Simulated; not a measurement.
Ga(C5H4Me) (C6H7Ga), relaxed as a singlet with RKS PBE-D4/def2-SVP, starting from the GFN2-xTB geometry. Force threshold 0.02 eV/Å.

Start:

```xyz
14

C    -0.483    0.096    0.168
C    -1.825    0.504    0.690
C    -0.028    0.243   -1.157
C     1.231   -0.384   -1.262
C     1.563   -0.903   -0.001
C     0.510   -0.599    0.886
Ga    1.535    1.597    0.236
H    -1.776    0.713    1.759
H    -2.554   -0.293    0.536
H    -2.186    1.394    0.174
H    -0.611    0.636   -1.976
H     1.789   -0.529   -2.175
H     2.422   -1.517    0.224
H     0.412   -0.959    1.898
```

Estimate the energy that the relaxation releases and the steps that it takes.

15.0 kJ/mol, in 5 steps; 6.5 s on 4 threads of Intel Xeon on a shared host. No frequencies were taken in this run, so the end may be a saddle point.

Does the start keep its bonding and symmetry?

By distances, no bond broke or formed. The bond that changes most is C5–Ga7, from 2.51 to 2.46 Å (atoms count from 1). Point group Cs at the start, Cs at the end, both within 0.05 Å.

Predict the relaxed structure.


```xyz
14

C    -0.512    0.072    0.165
C    -1.844    0.513    0.698
C    -0.045    0.213   -1.183
C     1.235   -0.417   -1.292
C     1.574   -0.944   -0.010
C     0.501   -0.639    0.887
Ga    1.515    1.502    0.218
H    -1.797    0.739    1.782
H    -2.608   -0.282    0.562
H    -2.217    1.417    0.176
H    -0.593    0.707   -1.997
H     1.848   -0.480   -2.200
H     2.494   -1.485    0.245
H     0.450   -0.916    1.949
```
Bond lengths: 6 × C–C 1.43 to 1.50 Å; 7 × C–H 1.10 to 1.11 Å.
